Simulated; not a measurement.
Species: Ts. Configuration: [Rn] 5f14 6d9 7s2 7p5 7d1 (a chosen configuration; the ground configuration is not known).

Method: scalar-relativistic Kohn-Sham, SCAN, spin-polarised, spherical densities, finite nucleus; open shells are filled with parallel spins first (spin-orbit coupling, left out, can overturn this in heavy ions); meta-GGA in the generalised Kohn-Sham scheme; Fermi nuclear charge, rms radius 6.13 fm (estimated from 0.836 A^(1/3) + 0.57 fm); computed with a radial shooting solver on a logarithmic mesh with Libxc functionals.

Energy parts (hartree):
| part | energy |
|---|---|
| total | -52895.4027 |
| kinetic | 73115.1203 |
| electron-nucleus | -143695.8547 |
| Hartree | 18428.6411 |
| exchange-correlation | -743.3094 |

Orbitals (lengths in bohr, moments of r in powers of bohr):
orbital,occ.,eigenvalue (hartree),<r^4>,<r>
1s up,1,-7992.574,4.633e-08,0.008965
1s down,1,-7992.574,4.633e-08,0.008965
2s up,1,-1667.605,5.440e-06,0.03772
2s down,1,-1667.603,5.440e-06,0.03772
2p up,3,-1208.730,7.367e-06,0.03920
2p down,3,-1208.728,7.367e-06,0.03920
3s up,1,-453.2472,0.0001963,0.09917
3s down,1,-453.2456,0.0001963,0.09917
3p up,3,-331.4204,0.0003174,0.1105
3p down,3,-331.4186,0.0003174,0.1105
3d up,5,-264.2573,0.0002617,0.1026
3d down,5,-264.2548,0.0002617,0.1026
4s up,1,-133.4715,0.003642,0.2115
4s down,1,-133.4677,0.003642,0.2116
4p up,3,-94.11869,0.006311,0.2413
4p down,3,-94.11617,0.006311,0.2413
4d up,5,-68.51883,0.007742,0.2498
4d down,5,-68.51568,0.007741,0.2498
4f up,7,-45.71324,0.006853,0.2362
4f down,7,-45.70984,0.006853,0.2362
5s up,1,-36.81427,0.05106,0.4149
5s down,1,-36.80644,0.05109,0.4149
5p up,3,-23.61928,0.09678,0.4847
5p down,3,-23.61489,0.09676,0.4847
5d up,5,-14.09628,0.1605,0.5428
5d down,5,-14.09230,0.1602,0.5427
5f up,7,-5.51884,0.3224,0.6243
5f down,7,-5.51109,0.3207,0.6238
6s up,1,-7.88035,0.7866,0.8240
6s down,1,-7.85356,0.7830,0.8229
6p up,3,-4.12802,1.914,1.023
6p down,3,-4.09051,1.920,1.023
6d up,5,-1.45439,6.085,1.327
6d down,4,-1.42498,6.029,1.328
7s up,1,-1.14620,20.92,1.843
7s down,1,-1.11968,19.60,1.818
7p up,3,-0.41078,89.47,2.606
7p down,2,-0.36795,93.67,2.629
7d up,1,-0.02509,8971,7.405

The highest occupied level is 7d up at -0.683 eV. The density falls to 0.001 e/bohr^3 at r = 4.83 bohr.

The run behind this took 0.45 s (wall time) on one thread (processor not recorded).
